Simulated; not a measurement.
Rn, 86 electrons, occupied as [Rn] (the NIST ground configuration).

Method: Dirac Kohn-Sham, PBE, spin-unpolarised, spherical densities, finite nucleus; Fermi nuclear charge, rms radius 5.6915 fm; computed with a radial shooting solver on a logarithmic mesh with Libxc functionals.

Energy parts (hartree):
| part | energy |
|---|---|
| total | -23611.9894 |
| kinetic | 27969.9541 |
| electron-nucleus | -60152.6695 |
| Hartree | 8994.9909 |
| exchange-correlation | -424.2650 |

Orbitals (lengths in bohr, moments of r in powers of bohr; r(90%) holds 90 % of the orbital's charge):
\begin{tabular}{lrrr}
orbital & occ. & eigenvalue (hartree) & r(90%) \\ \hline
1s1/2 & 2 & -3614.482 & 0.0277 \\
2s1/2 & 2 & -657.5920 & 0.0985 \\
2p1/2 & 2 & -633.0428 & 0.0857 \\
2p3/2 & 4 & -531.9664 & 0.0982 \\
3s1/2 & 2 & -161.2441 & 0.240 \\
3p1/2 & 2 & -150.0244 & 0.231 \\
3p3/2 & 4 & -127.1642 & 0.255 \\
3d3/2 & 4 & -108.8204 & 0.229 \\
3d5/2 & 6 & -104.0337 & 0.236 \\
4s1/2 & 2 & -38.42693 & 0.511 \\
4p1/2 & 2 & -33.46588 & 0.517 \\
4p3/2 & 4 & -27.72013 & 0.566 \\
4d3/2 & 4 & -19.65994 & 0.583 \\
4d5/2 & 6 & -18.58932 & 0.599 \\
4f5/2 & 6 & -8.06928 & 0.635 \\
4f7/2 & 8 & -7.81055 & 0.644 \\
5s1/2 & 2 & -7.36806 & 1.09 \\
5p1/2 & 2 & -5.56887 & 1.16 \\
5p3/2 & 4 & -4.36849 & 1.28 \\
5d3/2 & 4 & -1.78543 & 1.56 \\
5d5/2 & 6 & -1.62312 & 1.62 \\
6s1/2 & 2 & -0.79667 & 2.70 \\
6p1/2 & 2 & -0.38005 & 3.31 \\
6p3/2 & 4 & -0.24955 & 3.89 \\
\end{tabular}

The highest occupied level is 6p3/2 at -6.791 eV. The density falls to 0.001 e/bohr^3 at r = 4.58 bohr. The electron density at the nucleus is 3.76e+06 e/bohr^3. Summed over all electrons, <r^2> = 76.47 bohr^2, which gives a Langevin (diamagnetic) susceptibility term of -60.6 x 10^-6 cm^3/mol.

The run behind this took 0.19 s on one thread (processor not recorded).
